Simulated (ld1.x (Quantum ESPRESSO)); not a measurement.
## Cutoff test, Os, ultrasoft

* Element: osmium (Os)
* Generator: ld1.x (Quantum ESPRESSO) 7.5
* Type: ultrasoft
* Functional: PBE
* Relativity: scalar-relativistic
* Frozen core: [Kr] 4d10
* Valence charge: 30
* Reference configuration: 4f14 5s2 5p6 5d6 6s1.5 6p0 (charge +0.5)
* Partial waves: 5s (bound): rcut 1.75, rcutus 1.85 bohr; 6s (bound): rcut 1.75, rcutus 1.85 bohr; 5p (bound): rcut 1.55, rcutus 1.80 bohr; 6p (bound, empty): rcut 1.55, rcutus 1.80 bohr; 5d (bound): rcut 1.95, rcutus 2.35 bohr; 5d channel at -0.25 Ry: rcut 1.95, rcutus 2.35 bohr; 4f (bound): rcut 0.80, rcutus 0.85 bohr; 4f channel at -3.7 Ry: rcut 0.80, rcutus 0.85 bohr
* Local potential: all-electron potential smoothed inside 1.75 bohr (lloc = -2)
* Core correction: none
* Augmentation charge: PSQ, inside the norm-conserving radii

The pseudo-atom Hamiltonian at the reference potential is diagonalised in spherical Bessel functions j_l(qr) that vanish at 20 bohr, with q² up to the cutoff. All-electron valence levels (Ry): 5s -7.0139, 6s -0.7018, 5p -4.0229, 6p -0.2979, 5d -0.7401, 4f -4.1046.

Question: How do the lowest levels (Ry) of each channel move with the cutoff, and are there ghosts?

Answer:

```tsv
cutoff (Ry)	s #1	s #2	p #1	p #2	p #3	d #1	f #1	f #2	Σ f·Δε (mRy)
8	-6.8800	-0.5804	-3.5215	-0.2286	-0.0286	-0.5268	0.0337	0.1384	62671.6
25	-7.0133	-0.6956	-4.0217	-0.2839	-0.0393	-0.7397	0.0336	0.1381	57953.1
50	-7.0139	-0.7018	-4.0228	-0.2977	-0.0418	-0.7401	0.0336	0.1378	57933.2
100	-7.0139	-0.7018	-4.0229	-0.2979	-0.0418	-0.7401	-2.8132	0.0337	18077.8
180	-7.0139	-0.7018	-4.0229	-0.2979	-0.0418	-0.7401	-4.0954	0.0337	127.0
400	-7.0139	-0.7018	-4.0229	-0.2979	-0.0418	-0.7401	-4.1044	0.0337	0.0
```

Result: no extra level below or beside the all-electron valence levels (s, p, d, f tested); 10 mRy is reached at 300 Ry and 1 mRy at over 300 Ry.

Cost: the run behind this took 2.7 s on one thread (processor not recorded).
